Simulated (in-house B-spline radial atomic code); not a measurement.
Ionising Ts with different functionals

Computed with a B-spline radial code for spherical atoms: scalar-relativistic (spin-free X2C) Hamiltonian, Fermi nucleus of rms radius 6.1289 fm, spin-polarised at highest spin, spherical fractional occupations for the functionals, the average over the highest-spin determinants for Hartree-Fock. The ionisation energy is the difference of two self-consistent energies, [Rn] 5f14 6d10 7s2 7p5 → [Rn] 5f14 6d10 7s2 7p4, without Breit or QED terms; ε is the level of the shell that loses the electron (its least bound occupied spin orbital). There is no spin-orbit coupling in this Hamiltonian.

Hybrids are left out here: with spherical fractional occupations of an open shell their exact exchange keeps a self-interaction that integer-occupation calculations don't have.

```
           method          rung  ΔSCF (eV)  -ε(7p) (eV)
     Hartree-Fock  Hartree-Fock       8.23         8.82
         LDA VWN5           LDA       9.66         6.22
         LDA PW92           LDA          ?            ?
LDA exchange-only           LDA       8.34         5.03
              PBE           GGA       9.33         5.95
           PBEsol           GGA       9.38         5.99
             BLYP           GGA       9.29         5.86
             RPBE           GGA          ?            ?
             PW91           GGA       9.40         6.01
             BP86           GGA       9.50         6.11
             AM05           GGA       9.32         5.94
             OLYP           GGA       9.01         5.67
             TPSS      meta-GGA       9.29         5.95
             SCAN      meta-GGA       9.53         6.02
           r2SCAN      meta-GGA       9.30         6.05
          revTPSS      meta-GGA       9.28         5.95
```

Task: What does RPBE give?

Result: ΔSCF 9.22 eV, and -ε(7p) = 5.86 eV.

Task: What does LDA PW92 give?

Result: ΔSCF 9.67 eV, and -ε(7p) = 6.22 eV.

Time and hardware: 16 timed runs behind this took 0.73 to 1.5 s of wall time each (median 0.85 s), on one thread (processor not recorded).
